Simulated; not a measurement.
Reactions of `B[SiH]([GeH3])C=O`.

Program: an electronic-structure code. Geometries: PBE0-D4/def2-TZVP. ΔE: electronic, gas phase. CBS: MP2 limit from def2 TZ/QZ plus the TZ coupled-cluster correction, frozen cores. This one scheme is used for every species, atoms too. Open shells (•) are unrestricted, without spin–orbit coupling. Spin–orbit coupling would lower the free atoms: a little for B, C, O, Si; clearly for Ge. def2 core potentials past Kr. Bonds to Ge, Te are less sure, by a few kJ/mol each and by 10 to 20 or more in all where they break to atoms, as the def2 sets lack core-valence functions. Scalar relativity is left out up to krypton. One conformer a species, not always the lowest.

Order these by ΔE at CCSD(T)/CBS, lowest first. (An estimate is asked.)
A. `B[SiH]([GeH3])C=O` → B• + C• + Ge• + 7 H• + O• + Si•
B. `B[SiH]([GeH3])C=O` + `C[SiH2]N` → `N[SiH2][CH2][GeH3]` + `B[SiH2]C=O`
C. `B[SiH]([GeH3])C=O` + `F[SiH]1CN1` → `F[SiH]1C[N]1[GeH3]` + `B[SiH2]C=O`
D. `B[SiH]([GeH3])C=O` + H₂Te → `[GeH3][TeH]` + `B[SiH2]C=O`

D (-0.35 eV), C (+0.06 eV), B (+0.38 eV), A (+40.51 eV).

Largest T1 diagnostic: 0.016, for `B[SiH2]C=O`.

Wall-clock times of runs on species here: PBE0-D4/def2-TZVP vibrational analysis (5 runs), 1.5 s to 1.9 min each. They ran on 2 threads of Arm Neoverse V1 or Arm Neoverse V2 (where recorded). Some shared hosts; development build.
